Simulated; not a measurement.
Relaxation path of CH4ClSi (charge +1) (drawn as [SiH2+]CCl). Calculation: PBE/def2-TZVP, restricted.

```xyz
7

C     -0.7892    -0.1143    -0.1102
Cl    -1.7418     0.8152     1.0684
Si     1.0291     0.1844     0.1872
H     -1.0538     0.2097    -1.1377
H     -1.0101    -1.1952     0.0055
H      1.7530     1.0118    -0.7890
H      1.8129    -0.9115     0.7758
```
Charge +1, spin multiplicity 1.

Energy above the end point at the optimiser's evaluations (trial steps that it rejected included):

(evaluation, kcal/mol): (1, 27.73); (2, 19.78); (3, 14.64); (4, 8.12); (5, 1.77); (6, 1.40); (7, 1.92); (8, 0.10); (9, 0.01); (10, 0.00); (11, 0.00)

Distances along the way (Å):

```json
[
 {"evaluation": "1", "Cl2–Si3": "2.98"},
 {"evaluation": "3", "Cl2–Si3": "2.78"},
 {"evaluation": "5", "Cl2–Si3": "2.34"},
 {"evaluation": "7", "Cl2–Si3": "2.09"},
 {"evaluation": "9", "Cl2–Si3": "2.20"},
 {"evaluation": "11", "Cl2–Si3": "2.20"}
]
```

Outcome: it rearranges (formed Cl2–Si3), SMILES C1[SiH2][Cl+]1; minimum (Cs). Another start of this set ends 33.5 kcal/mol lower at this level (bonds 1 Cl–Si, 3 C–H, 1 C–Si, 1 H–Si; Cs).
